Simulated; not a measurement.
Values are calculated unless marked as measured or tabulated.
The tantalum ion Ta4+, configuration [Xe] 4f14 5d1 (the NIST ground configuration). Level of theory: Dirac Kohn-Sham, BLYP, spin-unpolarised, spherical densities, finite nucleus; open shells fill j = l - 1/2 first; Fermi nuclear charge, rms radius 5.3507 fm (a radial shooting solver on a logarithmic mesh with Libxc functionals).

Normalised radial functions P(r) = r R(r) (large component), r in bohr:

r,4f5/2,5d3/2,5d5/2
0.0006898,0.0000,0.0000,0.0000
0.0007966,0.0000,0.0000,0.0000
0.00092,0.0000,0.0000,0.0000
0.001063,0.0000,0.0000,0.0000
0.001227,0.0000,0.0000,0.0000
0.001417,0.0000,0.0000,0.0000
0.001637,0.0000,0.0000,0.0000
0.00189,0.0000,0.0000,0.0000
0.002183,0.0000,0.0001,0.0000
0.002521,0.0000,0.0001,0.0000
0.002911,0.0000,0.0001,0.0001
0.003336,0.0000,0.0002,0.0001
0.003852,0.0000,0.0003,0.0001
0.004449,0.0000,0.0004,0.0002
0.005138,0.0000,0.0006,0.0003
0.005934,0.0000,0.0008,0.0005
0.006853,0.0000,0.0011,0.0008
0.007914,0.0000,0.0016,0.0011
0.00914,0.0001,0.0023,0.0017
0.01056,0.0001,0.0033,0.0025
0.01219,0.0002,0.0048,0.0037
0.01408,0.0003,0.0068,0.0054
0.01626,0.0005,0.0096,0.0078
0.01878,0.0008,0.0136,0.0113
0.02169,0.0014,0.0191,0.0161
0.02504,0.0022,0.0265,0.0228
0.02892,0.0037,0.0365,0.0319
0.0334,0.0060,0.0495,0.0440
0.03858,0.0097,0.0663,0.0597
0.04455,0.0154,0.0873,0.0795
0.05145,0.0243,0.1125,0.1037
0.05942,0.0377,0.1416,0.1320
0.06808,0.0564,0.1714,0.1615
0.07862,0.0849,0.2029,0.1932
0.0908,0.1253,0.2303,0.2218
0.1049,0.1811,0.2481,0.2420
0.1211,0.2554,0.2496,0.2470
0.1399,0.3509,0.2278,0.2299
0.1615,0.4683,0.1773,0.1849
0.1865,0.6056,0.0965,0.1095
0.2154,0.7569,-0.0104,0.0071
0.2488,0.9118,-0.1319,-0.1120
0.2873,1.0565,-0.2493,-0.2300
0.3318,1.1749,-0.3396,-0.3247
0.3832,1.2519,-0.3804,-0.3733
0.4426,1.2764,-0.3556,-0.3590
0.5111,1.2456,-0.2609,-0.2756
0.5903,1.1647,-0.1047,-0.1299
0.6817,1.0449,0.0937,0.0607
0.7873,0.9000,0.3085,0.2716
0.9093,0.7442,0.5121,0.4759
1.05,0.5901,0.6798,0.6486
1.213,0.4474,0.7926,0.7699
1.389,0.3292,0.8393,0.8264
1.605,0.2257,0.8243,0.8221
1.853,0.1454,0.7504,0.7578
2.14,0.0872,0.6333,0.6474
2.472,0.0481,0.4930,0.5104
2.854,0.0240,0.3508,0.3680
3.297,0.0107,0.2248,0.2391
3.807,0.0041,0.1271,0.1372
4.397,0.0013,0.0623,0.0683
5.078,0.0004,0.0260,0.0290
5.864,0.0001,0.0090,0.0103

4f5/2: eigenvalue -67.633 eV, 0 radial nodes, <r> = 0.630 bohr, 90 % of the charge inside 1.05 bohr. 5d3/2: eigenvalue -41.591 eV, 2 radial nodes at r = 0.213, 0.639 bohr, <r> = 1.73 bohr, 90 % of the charge inside 2.59 bohr. 5d5/2 (empty): eigenvalue -40.662 eV, 2 radial nodes at r = 0.217, 0.653 bohr, <r> = 1.77 bohr, 90 % of the charge inside 2.65 bohr.

Timing: the calculation behind this took 0.25 s of wall time on one thread of Intel Xeon Platinum 8259CL. The host was shared with other jobs, which can slow a run.
